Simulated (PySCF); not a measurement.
Isomers of C6H10FNSi2, mass 171.034 u with the commonest isotopes. Theory: PBE0/pcSseg-1 in PySCF (dipole) on a GFN2-xTB geometry, gas phase. One conformer each, none proved a minimum here; rigid rotors.

**Question.** Order these by rotational constant B, smallest first.
A. `[CH3:1][SiH2:2][Si@H:3]([F:4])[c:5]1[cH:6][cH:7][n:8][cH:9][cH:10]1` with C1–Si2–Si3–F4 146°, Si2–Si3–C5–C6 -75°
B. `[F:1][c:2]1[cH:3][c:4]([NH:5][SiH3:6])[cH:7][cH:8][c:9]1[SiH3:10]` with C3–C4–N5–Si6 0°
C. `[CH2:1]=[C:2]([CH3:3])[SiH2:4]/[C:5]([F:6])=[CH:7]/[SiH2:8][C:9]#[N:10]` with C1–C2–Si4–C5 -112°, C2–Si4–C5–F6 -169°, C5–C7–Si8–C9 123°

**Answer.** B (478.2 MHz), C (489.5 MHz), A (630.8 MHz).

**Question.** Order these by out-of-plane moment Σ m c² = (Ia + Ib − Ic)/2, smallest first.
A. `[F:1][c:2]1[cH:3][c:4]([NH:5][SiH3:6])[cH:7][cH:8][c:9]1[SiH3:10]` with C3–C4–N5–Si6 0°
B. `[CH2:1]=[C:2]([CH3:3])[SiH2:4]/[C:5]([F:6])=[CH:7]/[SiH2:8][C:9]#[N:10]` with C1–C2–Si4–C5 -112°, C2–Si4–C5–F6 -169°, C5–C7–Si8–C9 123°
C. `[CH3:1][SiH2:2][Si@H:3]([F:4])[c:5]1[cH:6][cH:7][n:8][cH:9][cH:10]1` with C1–Si2–Si3–F4 146°, Si2–Si3–C5–C6 -75°

**Answer.** A (5.84 u·Å²), C (67.41 u·Å²), B (75.25 u·Å²).

**Question.** Order these by radius of gyration √(Σ m r²/M), smallest first.
A. `[F:1][c:2]1[cH:3][c:4]([NH:5][SiH3:6])[cH:7][cH:8][c:9]1[SiH3:10]` with C3–C4–N5–Si6 0°
B. `[CH2:1]=[C:2]([CH3:3])[SiH2:4]/[C:5]([F:6])=[CH:7]/[SiH2:8][C:9]#[N:10]` with C1–C2–Si4–C5 -112°, C2–Si4–C5–F6 -169°, C5–C7–Si8–C9 123°
C. `[CH3:1][SiH2:2][Si@H:3]([F:4])[c:5]1[cH:6][cH:7][n:8][cH:9][cH:10]1` with C1–Si2–Si3–F4 146°, Si2–Si3–C5–C6 -75°

**Answer.** C (2.504 Å), A (2.710 Å), B (2.795 Å).

```tsv
SMILES	point group	Ia (u·Å²)	Ib (u·Å²)	Ic (u·Å²)	κ	μa (D)	μb (D)	μc (D)
C=C(C)[SiH2]/C(F)=C/[SiH2]C#N	C1	378.67	1032.35	1260.52	-0.81	3.27	1.21	1.83
Fc1cc(N[SiH3])ccc1[SiH3]	–	205.18	1056.80	1250.31	-0.93	2.60	1.90	0.02
C[SiH2][Si@H](F)c1ccncc1	C1	338.69	801.22	1005.08	-0.74	1.64	1.60	0.58
```

Run times: 3 timed runs behind this (PBE0/pcSseg-1 NMR shielding; inputs of 20 atoms) took 95 s to 2 min of wall time each, on one thread of Arm Neoverse N1. The hosts were shared, so the times are rough.
